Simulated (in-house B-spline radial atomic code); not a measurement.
Radial electron density of the astatine ion At³⁺, [Xe] 4f14 5d10 6s2 6p1 8f1. Method: Dirac-Hartree-Fock, average of configuration, Fermi nucleus of rms radius 5.53912 fm. Calculated with a B-spline radial code for spherical atoms.

Columns: r (bohr), 4πr²n(r) (electrons per bohr), bar.

```
0.000397     3.87 #
0.000515    5.753 ##
0.000669    8.497 ##
0.000869    12.43 ###
 0.00113       18 #####
 0.00147    25.71 #######
  0.0019    35.77 ##########
 0.00247    49.03 #############
 0.00321    65.24 ##################
 0.00417    83.59 #######################
 0.00542    102.2 ############################
 0.00704    117.6 ################################
 0.00914      126 ###################################
  0.0119    125.1 ##################################
  0.0154    117.4 ################################
    0.02    111.7 ###############################
   0.026    119.3 #################################
  0.0338    141.5 #######################################
  0.0439    160.2 ############################################
   0.057    153.6 ##########################################
   0.074      132 ####################################
  0.0961    133.3 #####################################
   0.125    152.7 ##########################################
   0.162    135.6 #####################################
    0.21    94.76 ##########################
   0.273    95.39 ##########################
   0.355    104.2 #############################
   0.461     70.5 ###################
   0.599    37.64 ##########
   0.778    29.23 ########
    1.01    21.95 ######
    1.31    11.71 ###
     1.7    5.227 #
    2.21    2.119 #
    2.87    0.613 
    3.73   0.1128 
    4.85  0.04422 
    6.29 0.0009434 
    8.17  0.04776 
    10.6  0.01568 
    13.8  0.06189 
    17.9  0.09676 
    23.3  0.01178 
    30.2 0.0001462 
    39.2 1.17e-07 
    50.9 3.201e-12
```

On this grid the curve has 6 maxima, near 0.00914, 0.0439, 0.125, 0.355, 8.17, 17.9 bohr.

The 8f5/2 radial function P(r) = rR(r), positive near the nucleus, with its small component Q(r) (sign convention: Q ≈ (P' + κP/r)/2c):

```tsv
r (bohr)	P	Q
0.026	0.0003664	0.0003038
0.0439	0.00198	0.0009613
0.074	0.008835	0.002399
0.125	0.02937	0.004172
0.21	0.06132	0.004074
0.355	0.05903	0.0009855
0.599	-0.02634	-0.001854
1.01	-0.139	-0.002112
1.7	-0.1709	-0.0009313
2.87	-0.01028	0.0006497
4.85	0.1955	0.0003086
8.17	-0.2192	-0.0005248
13.8	0.2498	0.0004909
23.3	0.1081	-5.381e-05
39.2	0.0003388	-4.322e-07
```

The calculation behind this took 2.8 s of wall time on one thread (processor not recorded).
